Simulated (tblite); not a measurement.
Species: C₇H₁₁O (doublet state).
Atom-mapped SMILES: `[CH3:1][C:2]1=[CH:3][C@:4]([CH3:5])([CH2:6][O:7])[CH2:8]1` (hydrogens: H9, H10, H11 on C1; H12 on C3; H13, H14, H15 on C5; H16, H17 on C6; H18, H19 on C8)

Structure used (GFN2-xTB), in Å, numbered top down from 1:
```xyz
19
C7H11O angstrom
C      2.7355    0.5379   -0.0372
C      1.2942    0.2240    0.0392
C      0.4495   -0.1644    1.0064
C     -0.7493   -0.1086    0.1212
C     -1.8746    0.8362    0.4710
C     -1.3524   -1.5832   -0.1614
O     -2.1262   -1.5415   -1.2034
C      0.2212    0.3149   -1.0171
H      2.8801    1.5715   -0.3512
H      3.2125   -0.0980   -0.7833
H      3.2165    0.3856    0.9259
H      0.5594   -0.4273    2.0421
H     -1.4957    1.8548    0.5390
H     -2.6407    0.7907   -0.2993
H     -2.3194    0.5668    1.4271
H     -0.4763   -2.2583   -0.2572
H     -1.8872   -1.7971    0.7884
H      0.0479    1.3084   -1.4269
H      0.2950   -0.4030   -1.8309
```

Computed values, GFN2-xTB/tblite, gas phase, harmonic and unscaled. This tight-binding method is rough: wavenumbers can miss measured ones by several per cent, in bad cases by 10 to 20. One conformer, not necessarily the lowest. Open shells enter through the occupations alone, without spin polarisation, and single modes of such species can be off by tens of per cent.

Harmonic wavenumbers (cm⁻¹): 77.8, 105.1, 115.8, 191.5, 212.7, 275.2, 291.1, 321.5, 365.4, 417.8, 469.7, 588.4, 709.8, 787.1, 800.2, 837.2, 922.3, 945.1, 971.6, 985.5, 1015.4, 1053.7, 1067.4, 1103.8, 1138.2, 1177.5, 1196.4, 1241.3, 1282.5, 1293.8, 1315.4, 1387.4, 1392.8, 1448.1, 1455.6, 1461.4, 1467.7, 1475.0, 1480.2, 1663.9, 2682.8, 2742.1, 2996.1, 3000.2, 3012.2, 3017.2, 3018.7, 3028.2, 3044.6, 3045.4, 3128.8.

A = 3982, B = 1341, C = 1227 MHz; mass 111.081 u (most abundant isotopes); point group C1, symmetry number 1; spin multiplicity 2.

Problem. Zero-point energy?

Solution. Half the sum of the wavenumbers: 34612 cm⁻¹ = 98.96 kcal/mol.

Problem. Entropy at 298.15 K, 1 bar (ideal gas, RRHO, classical rotation)?

Solution. Translation 40.06, rotation 28.29, vibration 24.27, spin (R ln 2) 1.38: S = 94.0 cal/(mol K).

Problem. And Cp and H(298.15 K) − H(0)?

Solution. Cp = 35.64 cal/(mol K), of which vibrations give 27.69 (their classical limit is 51 R = 101.3); H(298.15 K) − H(0) = 6.41 kcal/mol without the zero-point energy, 4.04 from vibrations.

Problem. How do the functions run with temperature in this model?

Solution. 
```tsv
T (K)	S (cal/(mol K))	Cp (cal/(mol K))	H − H(0) (kcal/mol)	G − H(0) (kcal/mol)	ln q(vib)
50	57.1	11.6	0.46	-2.40	0.21
100	66.9	17.2	1.18	-5.51	1.02
373.15	102.8	43.0	9.36	-29.00	7.12
500	117.0	54.2	15.55	-42.94	10.07
750	142.3	70.3	31.26	-75.43	15.83
1000	164.0	80.9	50.25	-113.78	21.33
```

q(vib) and H(0) count from the zero-point level.

Problem. What must be added to the electronic energy to get the Gibbs energy at 298.15 K and 1 bar?

Solution. ZPE + [H(298.15 K) − H(0)] − T·S = 98.96 + 6.41 − 28.02 = 77.35 kcal/mol.

Problem. Which modes carry the vibrational entropy at 298.15 K?

Solution. 77.8 cm⁻¹: 3.95; 105.1 cm⁻¹: 3.36; 115.8 cm⁻¹: 3.17; 191.5 cm⁻¹: 2.21; 212.7 cm⁻¹: 2.02; 275.2 cm⁻¹: 1.56 cal/(mol K); the other 45 give 8.00 together.

Problem. Blend soft modes into free rotors: weight 1/[1 + (100 cm⁻¹/ν̃)⁴] for the oscillator and the rest for a rotor with moment μB/(μ + B), μ = h/(8π²ν), B = 10⁻⁴⁴ kg m². What vibrational entropy results?

Solution. 23.27 cal/(mol K) in place of 24.27, which changes −T·S at 298.15 K by +0.30 kcal/mol.

Hindered rotation and anharmonicity are outside this model. Other conformers, if any are populated, would add a mixing term that is left out. The structure is chiral; the term R ln 2 for an equal mix with its mirror image is left out.

The GFN2-xTB harmonic vibrations run behind this (19 atoms in its input) took 0.68 s of wall time on one thread of AMD EPYC 7B13. The host was shared with other jobs, which can slow a run.
